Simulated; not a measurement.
Reactions of C₂H₉OPSi, SMILES `CC[SiH](O)P`.

Gas-phase electronic energies from the program, PBE0-D4/def2-TZVP geometries. CCSD(T)/CBS is the MP2 limit (def2-TZVPP, def2-QZVPP) plus CCSD(T) − MP2 in def2-TZVPP, frozen cores. This one scheme is used for every species. Functionals use def2-TZVPP. B3LYP here is the variant with VWN-RPA as its local correlation; programs differ in this. For Ge outer-core shells are correlated without core-valence functions, which leaves a few kJ/mol of doubt a bond. Scalar relativity is left out up to krypton. One conformer a species, not always the lowest.

| reaction | PBE-D4 (kJ/mol) | B3LYP-D4 (kJ/mol) | ωB97X-V (kJ/mol) | PBE0-D4 (kJ/mol) |
| --- | --- | --- | --- | --- |
| `CC[SiH](O)P` + CH₃SH → `CSP` + `CC[SiH2]O` | 15 | 11 | 12 | 15 |
| `CC[SiH](O)P` + `[OH][GeH2][CH2][SiH3]` → `[SiH3][CH2][GeH2][PH2]` + `CC[SiH](O)O` | -88 | -96 | -92 | -93 |
| `CC[SiH](O)P` + `FB(F)O[SiH3]` → `FB(F)OP` + `CC[SiH](O)[SiH3]` | 128 | 135 | 135 | 134 |
| `CC[SiH](O)P` + `CNC` → `CN(C)P` + `CC[SiH2]O` | 47 | 35 | 35 | 45 |
| `CC[SiH](O)P` + `FC[SiH3]` → `O[SiH]([SiH3])P` + `CCCF` | -12 | -4 | -6 | -12 |
| `CC[SiH](O)P` + `OC1NCS1` → `CN1CSC1O` + `C[SiH](O)P` | -23 | -24 | -24 | -22 |

Give the CCSD(T)/CBS values in the same order. (An estimate is asked.)

The program gave: 13, -96, 144, 37, -4, -22 kJ/mol.

Largest T1 diagnostic: 0.014, for `O[SiH]([SiH3])P`.

Wall-clock times of runs on species here (6 to 15 atoms): PBE-D4/def2-TZVPP single point (18 runs), 0.4 to 7.5 s each on 2 to 4 threads, plus one NVIDIA H100 GPU for 2 of the runs; PBE0-D4/def2-TZVP vibrational analysis (12 runs), 7.5 s to 3.3 min each on 2 to 4 threads. They ran on various AMD EPYC, Arm Neoverse and Intel Xeon processors (where recorded). Some hosts and some GPUs were shared with other jobs. The program was a development build.
